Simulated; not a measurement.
Reactions of C$_{2}$H$_{2}$BF (`BC#CF`).

Program: an electronic-structure code. Geometries: PBE0-D4/def2-TZVP. ΔE: electronic, gas phase. CCSD(T)/CBS adds triple-zeta CCSD(T) − MP2 to the extrapolated MP2 energy (def2 sets, frozen cores). This one scheme is used for every species, atoms too. Double bonds are as drawn, so ΔE can hold a change between cis and trans. Functionals use def2-TZVPP. No spin–orbit coupling; open shells (•) take unrestricted orbitals. Spin–orbit coupling would lower the free atoms: a little for B, C, F. Elements past krypton have def2 core potentials. For I, Se outer-core shells are correlated without core-valence functions, so the limit isn't a true one: a few kJ/mol of doubt a bond, and 10 to 20 or more in all where bonds break to atoms. Scalar relativity is left out up to krypton. Each species was taken in one conformer, which may not be the lowest. Close contacts that the SMILES don't draw, and that count in the energies: F···B 1.81 Å in `B/C=C(/B)CF`.

```json
{"reaction": "`BC#CF` → B• + 2 C• + F• + 2 H•", "PBE-D4 (kJ/mol)": "2548", "MP2/CBS(def2) (kJ/mol)": "2515", "B2PLYP (kJ/mol)": "2431", "HF/CBS(def2) (kJ/mol)": "1764", "CCSD(T)/CBS(def2) (kJ/mol)": "2419"}
{"reaction": "`BC#CF` + NH₃ → `BC#CN` + H–F", "PBE-D4 (kJ/mol)": "-116", "MP2/CBS(def2) (kJ/mol)": "-113", "B2PLYP (kJ/mol)": "-108", "HF/CBS(def2) (kJ/mol)": "-100", "CCSD(T)/CBS(def2) (kJ/mol)": "-108"}
{"reaction": "`BC#CF` + HI → `BI` + `C#CF`", "PBE-D4 (kJ/mol)": "-4", "MP2/CBS(def2) (kJ/mol)": "-20", "B2PLYP (kJ/mol)": "-8", "HF/CBS(def2) (kJ/mol)": "-7", "CCSD(T)/CBS(def2) (kJ/mol)": "-16"}
{"reaction": "`BC#CF` + dimethylamine → `BN(C)C` + `C#CF`", "PBE-D4 (kJ/mol)": "-95", "MP2/CBS(def2) (kJ/mol)": "-105", "B2PLYP (kJ/mol)": "-98", "HF/CBS(def2) (kJ/mol)": "-86", "CCSD(T)/CBS(def2) (kJ/mol)": "-104"}
{"reaction": "`BC#CF` + `N[SiH3]` → `BN[SiH3]` + `C#CF`", "PBE-D4 (kJ/mol)": "-72", "MP2/CBS(def2) (kJ/mol)": "-80", "B2PLYP (kJ/mol)": "-77", "HF/CBS(def2) (kJ/mol)": "-75", "CCSD(T)/CBS(def2) (kJ/mol)": "-81"}
{"reaction": "`BC#CF` + `B1CN1` → `BB1CN1` + `C#CF`", "PBE-D4 (kJ/mol)": "59", "MP2/CBS(def2) (kJ/mol)": "66", "B2PLYP (kJ/mol)": "65", "HF/CBS(def2) (kJ/mol)": "67", "CCSD(T)/CBS(def2) (kJ/mol)": "61"}
{"reaction": "`BC#CF` + H₂ → `C#CF` + BH₃", "PBE-D4 (kJ/mol)": "65", "MP2/CBS(def2) (kJ/mol)": "52", "B2PLYP (kJ/mol)": "49", "HF/CBS(def2) (kJ/mol)": "25", "CCSD(T)/CBS(def2) (kJ/mol)": "47"}
{"reaction": "`BC#CF` + H₂Se → `FC#C[SeH]` + BH₃", "PBE-D4 (kJ/mol)": "120", "MP2/CBS(def2) (kJ/mol)": "110", "B2PLYP (kJ/mol)": "115", "HF/CBS(def2) (kJ/mol)": "113", "CCSD(T)/CBS(def2) (kJ/mol)": "114"}
{"reaction": "`BC#CF` + `B/C=C/CF` → `B/C=C(/B)CF` + `C#CF`", "PBE-D4 (kJ/mol)": "32", "MP2/CBS(def2) (kJ/mol)": "31", "B2PLYP (kJ/mol)": "40", "HF/CBS(def2) (kJ/mol)": "61", "CCSD(T)/CBS(def2) (kJ/mol)": "31"}
{"reaction": "`BC#CF` + `[OH][AlH2]` → `BC#C[O][AlH2]` + H–F", "PBE-D4 (kJ/mol)": "-67", "MP2/CBS(def2) (kJ/mol)": "-76", "B2PLYP (kJ/mol)": "-66", "HF/CBS(def2) (kJ/mol)": "-65", "CCSD(T)/CBS(def2) (kJ/mol)": "-70"}
```

Largest T1 diagnostic: 0.015, for `BC#CN`.

Wall-clock times of runs on species here (2 to 13 atoms): PBE0-D4/def2-TZVPP single point (21 runs), 0.05 to 6.5 s each; PBE-D4/def2-TZVPP single point (21 runs), 0.1 to 6.5 s each; PBE0-D4/def2-TZVP relaxation (21 runs), 0.15 to 54 s each; CCSD(T)/def2-TZVPP single point (21 runs), 0.1 s to 5.2 min each; PBE0-D4/def2-TZVP vibrational analysis (19 runs), 0.15 s to 5 min each. They ran on 2 to 4 threads of various AMD EPYC, Arm Neoverse and Intel Xeon processors (where recorded). Some hosts were shared, and the program was a development build.
